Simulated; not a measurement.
`[CH3][AlH][S][GeH3]` + `C=NCF` → `C=N[CH](F)[GeH3]` + `[CH3][AlH][SH]`  (formal exchange of groups at a Ge–S bond)

Program: an electronic-structure code. Geometries: PBE0-D4/def2-TZVP. ΔE: electronic, gas phase. CCSD(T)/CBS is the MP2 limit (def2-TZVPP, def2-QZVPP) plus CCSD(T) − MP2 in def2-TZVPP, frozen cores. This one scheme is used for every species. Functionals use def2-TZVPP. For Ge outer-core shells are correlated without core-valence functions, which leaves a few kJ/mol of doubt a bond. Scalar relativity is left out up to krypton. Each species was taken in one conformer, which may not be the lowest.

`[CH3][AlH][S][GeH3]`:

```xyz
11

C    -1.120   -1.297   -0.123
Al    0.551   -1.284    0.878
S     1.844    0.477    0.903
Ge    0.688    1.875   -0.383
H    -1.632   -2.258   -0.033
H    -1.803   -0.519    0.231
H    -0.949   -1.107   -1.188
H     1.091   -2.506    1.727
H    -0.699    2.144    0.222
H     1.501    3.176   -0.434
H     0.527    1.299   -1.799
```

`C=NCF`:

```xyz
8

C     0.709   -0.741   -0.807
N     0.427    0.442   -0.480
C    -0.492    0.696    0.562
F    -1.031   -0.431    1.162
H     1.421   -0.899   -1.614
H     0.277   -1.620   -0.324
H    -1.325    1.282    0.159
H     0.014    1.272    1.342
```

`C=N[CH](F)[GeH3]`:

```xyz
11

C     1.785    0.073    0.793
N     0.630    0.522    1.022
C    -0.220    0.836   -0.067
F    -1.079    1.850    0.312
Ge   -1.323   -0.759   -0.540
H     2.419   -0.205    1.632
H     2.197   -0.061   -0.216
H     0.326    1.199   -0.949
H    -2.057   -1.246    0.713
H    -2.317   -0.365   -1.642
H    -0.361   -1.843   -1.056
```

`[CH3][AlH][SH]`:

Cartesian coordinates in Å:
```
C -1.088 -0.289 0.777
Al 0.590 0.258 -0.036
S 0.894 -0.160 -2.163
H -0.910 -0.991 1.598
H -1.762 -0.768 0.064
H -1.609 0.571 1.210
H 1.763 0.991 0.737
H 2.121 0.388 -2.187
```

```json
{"level": "r2SCAN", "ΔE (kJ/mol)": "92.1"}
{"level": "MP2/def2-TZVPP", "ΔE (kJ/mol)": "94.7"}
{"level": "CCSD/def2-TZVPP", "ΔE (kJ/mol)": "91.5"}
{"level": "CCSD/CBS(def2)", "ΔE (kJ/mol)": "92.1"}
```

Question: What does CCSD(T)/CBS give? (Best estimate.)

Answer: Computed: +91.5 kJ/mol. The listed levels differ from it by 0.6, 3.2, 0.0, 0.6 kJ/mol.

Largest T1 diagnostic among the species: 0.012.

In def2-TZVPP, CCSD(T) changes the Hartree–Fock value by −12.9 kJ/mol (the triples alone add −0.5 kJ/mol) and MP2 changes it by −9.1 kJ/mol. From PBE to PBE0 (25 % exact exchange), in def2-TZVPP and without D4, ΔE moves by +6.3 kJ/mol.

CCSD(T)/CBS has its own doubt, a few kJ/mol and more with outer-core shells, so smaller differences from it don't rank the levels.

Wall times of runs on species here (8 to 11 atoms): PBE0-D4/def2-TZVPP single point (4 runs), 1.7 to 3.8 s each on 2 to 4 threads; MP2/def2-QZVPP single point (3 runs), 11 to 26 s each on 2 to 4 threads; CCSD(T)/def2-QZVPP single point, 23 s on one NVIDIA H100 GPU, with 2 threads; PBE0-D4/def2-TZVP relaxation (4 runs), 16 s to 2.1 min each on 2 to 4 threads; CCSD(T)/def2-TZVPP single point (4 runs), 40 s to 3 min each on 2 to 4 threads; PBE0-D4/def2-TZVP vibrational analysis (3 runs), 68 s to 2.4 min each on 2 to 4 threads. They ran on Arm Neoverse V2 or Intel Xeon 6975P-C (where recorded). Some hosts and some GPUs were shared, so the times are rough. The program was a development build.
